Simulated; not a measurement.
Species: Al22P22H42 nanodot, charge 0, multiplicity 1, gas phase. Level: PBE-D3(BJ)/def2-SVP. The geometry has C3v symmetry (within 0.05 Å) and had no frequency check at the DFT level, so a distortion to lower symmetry isn't ruled out. 1 Ha = 27.2114 eV.

```tsv
state (all at the geometry of the parent)	total energy (Ha)
parent, N electrons	-12859.80493
N − 1 electrons	-12859.54846
N + 1 electrons	-12859.86795
```

The Kohn–Sham HOMO–LUMO gap of the parent is 2.74 eV, and the atom farthest from the centroid lies 7.4 Å from it.

### Question
Work out the vertical ionisation energy, the vertical electron affinity and the fundamental gap. Read what the fundamental gap exceeds the Kohn–Sham gap by as a charging energy e²/C, and give C and the radius of a conducting sphere of that capacitance.

### Answer
IE = E(N − 1) − E(N) = 0.25647 Ha = 6.98 eV. EA = E(N) − E(N + 1) = 0.06302 Ha = 1.71 eV. Both are measured against an electron at rest far away. Fundamental gap IE − EA = 5.27 eV. The basis has no diffuse functions, which puts the anion too high, so the affinity is too small and the gap too large. Charging energy U = 5.27 − 2.74 = 2.53 eV. C = e²/U = 0.1602 aF·eV / 2.53 eV = 0.063 aF. A sphere has C = 4πε₀R, so R = 14.40 eV·Å / U = 5.7 Å, against 7.4 Å to the farthest nucleus. The reading is a model: it holds as far as a semilocal functional adds the electron as a classical charge, and a dielectric around the species lowers U.
